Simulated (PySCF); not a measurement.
Simulated absorption spectrum

Species: C8H7N.
Cartesian coordinates in Å at the GFN2-xTB level; atoms count from 1:
```xyz
16
C8H7N angstrom
C      4.1439   -0.6414    0.7425
C      3.0582   -0.3060    0.3517
C      1.8014    0.1046   -0.1251
C      0.6584   -0.3850    0.3723
N     -0.6135   -0.0421   -0.0316
C     -1.7544   -0.5732    0.5082
C     -2.8343   -0.0218   -0.1135
C     -2.3374    0.8874   -1.0768
C     -0.9766    0.8521   -1.0024
H      5.0897   -0.9365    1.0860
H      1.8144    0.8395   -0.9176
H      0.6839   -1.1203    1.1664
H     -1.7046   -1.3026    1.2930
H     -3.8652   -0.2353    0.0878
H     -2.9219    1.4921   -1.7416
H     -0.2496    1.3974   -1.5692
```

Method used: TDDFT B3LYP/def2-SVPD, vertical, gas phase, core orbitals frozen in the response (PySCF 2.14.0, density-fitted response routines).

Computed states:

```csv
state,E (eV),f
S1,4.28,0.040
S2,4.61,0.675
S3,5.22,0.0000
S4,5.63,0.0003
S5,5.96,0.0022
S6,5.98,0.0064
S7,6.08,0.0000
S8,6.31,0.0078
```

Each state is given a Gaussian of 0.3 eV full width at half maximum, with ε(max) = 2.175×10⁸ f / Δν̃ (Δν̃ the width in cm⁻¹). The cross-section is σ = 3.8235×10⁻²¹ ε cm², given in Mb (10⁻¹⁸ cm²). The width is an assumption, not a result. The curve ends short of the highest state used, and states not computed would add to its high-energy end.

**Question.** Give the broadened spectrum and its maxima.

**Answer.** 
(λ (nm), σ (Mb)): (217.2, 0.41), (220.9, 0.14), (224.5, 0.07), (228.2, 0.03), (231.9, 0.01), (235.5, 0.00), (239.2, 0.01), (242.9, 0.13), (246.5, 1.08), (250.2, 6.17), (253.9, 24.20), (257.5, 65.51), (261.2, 133.03), (264.8, 199.75), (268.5, 232.29), (272.2, 211.07), (275.8, 155.80), (279.5, 95.71), (283.2, 53.18), (286.8, 30.72), (290.5, 19.68), (294.1, 13.79), (297.8, 9.31), (301.5, 5.70), (305.1, 3.15), (308.8, 1.51), (312.5, 0.64), (316.1, 0.25), (319.8, 0.09), (323.5, 0.03)

Maxima: 269 nm (4.61 eV), ε about 61000, made up of S2 (100%) (ε in L mol⁻¹ cm⁻¹; maxima over ε = 5, shares over 10%). At its high-energy end, 5.71 eV, the curve is still rising (ε about 110, from S4, S5 and S6).

**Question.** Does any computed singlet lie in the visible range?

**Answer.** No computed singlet lies in the visible range (380 to 750 nm); the lowest, at 289 nm, stands 1.02 eV above its violet end (3.26 eV); a Tamm–Dancoff triplet lies at 413 nm, without intensity as long as spin–orbit coupling is left out.

**Question.** Coming from long wavelengths, where does ε first pass 100 L mol⁻¹ cm⁻¹?

**Answer.** At about 314 nm (3.94 eV), 0.34 eV below S1.

**Question.** On this curve, what absorbance would a 10⁻³ mol/L sample give at 254 nm over a 1 cm path?

**Answer.** 254 nm is 4.881 eV, where ε is about 6500 L mol⁻¹ cm⁻¹, so A = ε c l ≈ 6.5 (Beer–Lambert, with the gas-phase spectrum and the assumed width).

On an Arm Neoverse V2 with one thread (shared host), this took 39 s of wall time.

One conformer stands for the species.
